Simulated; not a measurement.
Reactions of AlH₆NSSi, SMILES `N[SiH2][S][AlH2]`.

Computed with an electronic-structure code on PBE0-D4/def2-TZVP structures; ΔE is electronic, products minus reactants. CBS: MP2 limit from def2 TZ/QZ plus the TZ coupled-cluster correction, frozen cores. This one scheme is used for every species. DFT in def2-TZVPP. Elements past krypton have def2 core potentials. For In, Sb, Se, Te outer-core shells are correlated without core-valence functions, which leaves a few kJ/mol of doubt a bond. Scalar relativity is left out up to krypton. Each species was taken in one conformer, which may not be the lowest. Close contacts that the SMILES don't draw, and that count in the energies: Al···F 2.08 Å in `C=C(F)[SiH2][O][AlH2]`; In···N 2.39 Å in `N[SiH2][NH][InH2]`.

```json
{"reaction": "`N[SiH2][S][AlH2]` + `OBF` → `N[SiH2]OBF` + `[AlH2][SH]`", "HF/CBS(def2) (eV)": "-0.60", "PBE-D4 (eV)": "-0.19", "ωB97X-V (eV)": "-0.36"}
{"reaction": "`N[SiH2][S][AlH2]` + `CB[TeH]` → `CB[Te][AlH2]` + `N[SiH2]S`", "HF/CBS(def2) (eV)": "0.18", "PBE-D4 (eV)": "0.25", "ωB97X-V (eV)": "0.25"}
{"reaction": "`N[SiH2][S][AlH2]` + PH₃ → `N[SiH2]P` + `[AlH2][SH]`", "HF/CBS(def2) (eV)": "0.60", "PBE-D4 (eV)": "0.55", "ωB97X-V (eV)": "0.59"}
{"reaction": "`N[SiH2][S][AlH2]` + `C=C(F)[SiH2]O` → `C=C(F)[SiH2][O][AlH2]` + `N[SiH2]S`", "HF/CBS(def2) (eV)": "-0.62", "PBE-D4 (eV)": "-0.39", "ωB97X-V (eV)": "-0.56"}
{"reaction": "`N[SiH2][S][AlH2]` + `[AlH2][Se][SiH3]` → `N[SiH2][Se][SiH3]` + `[AlH2][S][AlH2]`", "HF/CBS(def2) (eV)": "0.07", "PBE-D4 (eV)": "0.06", "ωB97X-V (eV)": "0.06"}
{"reaction": "`N[SiH2][S][AlH2]` + H₂ → `N[SiH3]` + `[AlH2][SH]`", "HF/CBS(def2) (eV)": "0.28", "PBE-D4 (eV)": "0.65", "ωB97X-V (eV)": "0.55"}
{"reaction": "`N[SiH2][S][AlH2]` + `OCO` → `N[SiH2]OCO` + `[AlH2][SH]`", "HF/CBS(def2) (eV)": "-0.49", "PBE-D4 (eV)": "-0.16", "ωB97X-V (eV)": "-0.32"}
{"reaction": "`N[SiH2][S][AlH2]` + `[CH3][SbH2]` → `[AlH2][S][SiH3]` + `[CH3][SbH][NH2]`", "HF/CBS(def2) (eV)": "0.79", "PBE-D4 (eV)": "0.74", "ωB97X-V (eV)": "0.75"}
{"reaction": "`N[SiH2][S][AlH2]` + `[NH2][InH2]` → `N[SiH2][NH][InH2]` + `[AlH2][SH]`", "HF/CBS(def2) (eV)": "-0.23", "PBE-D4 (eV)": "-0.07", "ωB97X-V (eV)": "-0.21"}
```

Problem. Give the CCSD(T)/CBS values in the same order. (Estimate.)

Solution. Computed: -0.34, 0.23, 0.60, -0.56, 0.06, 0.60, -0.30, 0.74, -0.28 eV.

Largest T1 diagnostic: 0.016, for `[NH2][InH2]`.

Wall-clock times of runs on species here (2 to 12 atoms): PBE-D4/def2-TZVPP single point (23 runs), 0.1 to 4.5 s each; PBE0-D4/def2-TZVPP single point (23 runs), 0.05 to 5.5 s each; wB97X-V/def2-TZVPP single point (23 runs), 0.15 to 16 s each; PBE0-D4/def2-TZVP relaxation (23 runs), 0.15 s to 3.4 min each; CCSD(T)/def2-TZVPP single point (23 runs), 0.1 s to 13 min each; PBE0-D4/def2-TZVP vibrational analysis (17 runs), 0.15 s to 4.5 min each. They ran on 2 to 4 threads of various AMD EPYC, Arm Neoverse and Intel Xeon processors (where recorded). Some hosts were shared with other jobs. The program was a development build.
